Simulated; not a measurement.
Reactions of Cl2FH3OSi2 (`F[Si](Cl)(Cl)O[SiH3]`).

Program: an electronic-structure code. Geometries: PBE0-D4/def2-TZVP. ΔE: electronic, gas phase. CBS: MP2 limit from def2 TZ/QZ plus the TZ coupled-cluster correction, frozen cores. This one scheme is used for every species, atoms too. For atomizations the MP2-based limit and the directly extrapolated one differ by several kJ/mol either way, and by 10 to 25 for some Ge, Se and Sn compounds, so smaller differences from it don't rank the levels. Open shells (•) are unrestricted, without spin–orbit coupling. Spin–orbit coupling would lower the free atoms: a little for Cl, F, O, Si. For Ga, Se outer-core shells are correlated without core-valence functions, so the limit isn't a true one: a few kJ/mol of doubt a bond, and 10 to 20 or more in all where bonds break to atoms. Scalar relativity is left out up to krypton. Each species was taken in one conformer, which may not be the lowest.

Task: Order these by ΔE at CCSD(T)/CBS, lowest first. (Best estimate.)
A. `F[Si](Cl)(Cl)O[SiH3]` + `[NH2][GaH][O][SiH2]O` → `O[SiH2]O[Si](F)(Cl)Cl` + `[NH2][GaH][O][SiH3]`
B. `F[Si](Cl)(Cl)O[SiH3]` + `[NH2][AlH][SeH]` → `[SiH3][NH][AlH][SeH]` + `O[Si](F)(Cl)Cl`
C. `F[Si](Cl)(Cl)O[SiH3]` + H₂O → `O[Si](Cl)(Cl)O[SiH3]` + H–F
D. `F[Si](Cl)(Cl)O[SiH3]` + `CC1(F)BO1` → `FC1([SiH3])BO1` + `CO[Si](F)(Cl)Cl`
E. `F[Si](Cl)(Cl)O[SiH3]` + `O[SiH2]S` → `O[SiH2]S[Si](F)(Cl)Cl` + `O[SiH3]`
F. `F[Si](Cl)(Cl)O[SiH3]` + `BC1CO1` → `B[Si](F)(Cl)O[SiH3]` + `ClC1CO1`
G. `F[Si](Cl)(Cl)O[SiH3]` + BH₃ → `B[Si](F)(Cl)O[SiH3]` + HCl
H. `F[Si](Cl)(Cl)O[SiH3]` → 2 Cl• + F• + 3 H• + O• + 2 Si•

Result: A (+1.3 kcal/mol), C (+8.3 kcal/mol), B (+12.2 kcal/mol), E (+15.7 kcal/mol), G (+27.2 kcal/mol), F (+44.1 kcal/mol), D (+47.8 kcal/mol), H (+799.9 kcal/mol).

Largest T1 diagnostic: 0.016, for `FC1([SiH3])BO1`.

Wall-clock times of runs on species here (2 to 11 atoms): PBE0-D4/def2-TZVP relaxation (21 runs), 0.65 s to 3.5 min each on 2 to 4 threads, plus one NVIDIA H100 GPU for 3 of the runs; PBE0-D4/def2-TZVP vibrational analysis (15 runs), 0.8 s to 3.1 min each on 2 to 4 threads. They ran on various AMD EPYC, Arm Neoverse and Intel Xeon processors (where recorded). Some hosts and some GPUs were shared, so the times are rough. The program was a development build.
